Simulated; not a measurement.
A set of 12 reactions (redistribution), with CCSD(T)/CBS values in kJ/mol:

| reaction | ΔE |
| --- | --- |
| `[F][Ge][O][SiH3]` + `[NH2][Ge]([NH2])([F])[F]` → `[NH2][Ge][O][SiH3]` + `[NH2][Ge]([F])([F])[F]` | 24.5 |
| `BC(=C)BO` + `OB(F)Br` → `BB(O)Br` + `C=C(F)BO` | 232.5 |
| `C[O][AlH][S][SiH3]` + `SC[SiH2]S` → `C[O][AlH][SiH2]S` + `[SiH3]SCS` | 171.0 |
| `C[O][In]([SH])[SH]` + `[Cl][In]([Cl])[Br]` → `[SH][In]([SH])[Cl]` + `C[O][In]([Cl])[Br]` | -6.6 |
| `OB(F)[SiH2]S` + `C=C(Cl)[SiH2][SiH3]` → `OB(F)[SiH2][SiH3]` + `C=C(Cl)[SiH2]S` | -8.4 |
| `CO[Si](O)([SiH3])Br` + `C[Si](F)(F)C=O` → `CO[Si](C)(O)Br` + `O=C[Si](F)(F)[SiH3]` | 6.8 |
| `[OH][SnH2][SiH2]Cl` + `O[SiH2][S][GeH3]` → `Cl[SiH2][S][GeH3]` + `O[SiH2][SnH2][OH]` | 13.3 |
| `C[CH2][MgH]` + `C#[C][SnH]([CH3])[Cl]` → `C[CH2][Mg][Cl]` + `C#[C][SnH2][CH3]` | -112.2 |
| `C[Se][AlH2]` + `BN([SiH3])CC` → `BN([SiH3])[CH2][AlH2]` + `C[Se]C` | 119.8 |
| `[CH3][W](=[O])(=[O])[F]` + `C=CB(N)[SiH3]` → `[NH2][W](=[O])(=[O])[F]` + `C=CB(C)[SiH3]` | 48.2 |
| `[NH2][InH2]` + `O[SiH2]O[SiH2][SiH3]` → `[NH2][InH][OH]` + `[SiH3]O[SiH2][SiH3]` | 76.3 |
| `[NH2][MgH]` + `C[N](C)[In]([CH3])[O][SiH3]` → `C[N](C)[Mg][NH2]` + `[CH3][InH][O][SiH3]` | -28.5 |

Isolated molecules relaxed with PBE0-D4/def2-TZVP; ΔE leaves out vibrations. CBS: MP2 limit from def2 TZ/QZ plus the TZ coupled-cluster correction, frozen cores. Functionals use def2-TZVPP. B3LYP here is the variant with VWN-RPA as its local correlation; programs differ in this. Elements past krypton have def2 core potentials. For Br, Ge, In, Mg, Se, Sn, W outer-core shells are correlated without core-valence functions, which leaves a few kJ/mol of doubt a bond. Scalar relativity is left out up to krypton. One conformer a species, not always the lowest. Close contacts that the SMILES don't draw, and that count in the energies: H···Al 1.95 Å in `BN([SiH3])[CH2][AlH2]`.

(1) Give the mean, mean absolute and largest difference (level minus CCSD(T)/CBS, kJ/mol) for: PBE-D4, r2SCAN-D4, ωB97X-V, B2PLYP, PBE0, B3LYP, HF/def2-TZVPP, MP2/def2-TZVPP, SCS-MP2/def2-TZVPP, CCSD(T)/def2-TZVPP, HF/def2-QZVPP, MP2/def2-QZVPP, SCS-MP2/def2-QZVPP, CCSD/CBS(def2). (Best estimate.)

The largest T1 diagnostic in the set is 0.023, for `[CH3][W](=[O])(=[O])[F]` (customary mark 0.02).

CCSD(T)/CBS is a level of theory with its own doubt, and the functionals carry their triple-zeta basis error, so these figures describe this set and don't rank the functionals.

## Answers

(1) The program gave:
```
             level  mean  mean absolute  largest
            PBE-D4  -4.2            5.7    -23.2
         r2SCAN-D4  -2.2            3.6    -11.2
           ωB97X-V  -1.0            3.1    -10.7
            B2PLYP  -1.2            1.9     -7.6
              PBE0  -2.9            4.1    -12.8
             B3LYP  -2.9            4.0    -13.2
     HF/def2-TZVPP   2.8            6.9     19.7
    MP2/def2-TZVPP   1.3            3.3     14.1
SCS-MP2/def2-TZVPP   0.3            2.2      8.0
CCSD(T)/def2-TZVPP  -0.2            1.7      6.3
     HF/def2-QZVPP   2.7            6.9     18.4
    MP2/def2-QZVPP   1.4            2.8     13.6
SCS-MP2/def2-QZVPP   0.4            1.9      7.9
    CCSD/CBS(def2)   0.3            1.2     -3.0
```

Wall times of runs on species here (4 to 19 atoms): PBE-D4/def2-TZVPP single point (48 runs), 0.8 to 25 s each on 2 to 4 threads, plus one NVIDIA H100 GPU for 3 of the runs; r2SCAN-D4/def2-TZVPP single point (48 runs), 1.2 to 11 s each on 2 to 4 threads, plus one NVIDIA H100 GPU for 3 of the runs; wB97X-V/def2-TZVPP single point (48 runs), 2.1 to 18 s each on 2 to 4 threads, plus one NVIDIA H100 GPU for 3 of the runs; MP2/def2-QZVPP single point (43 runs), 3.9 to 62 s each on 2 to 4 threads, plus one NVIDIA H100 GPU for 5 of the runs; PBE0-D4/def2-TZVP relaxation (48 runs), 5 s to 3.5 min each on 2 to 4 threads, plus one NVIDIA H100 GPU for 5 of the runs; PBE0-D4/def2-TZVP vibrational analysis (33 runs), 17 s to 7.2 min each on 2 to 4 threads, plus one NVIDIA H100 GPU for 2 of the runs. They ran on various AMD EPYC, Arm Neoverse and Intel Xeon processors (where recorded). Some hosts and some GPUs were shared, so the times are rough. The program was a development build.
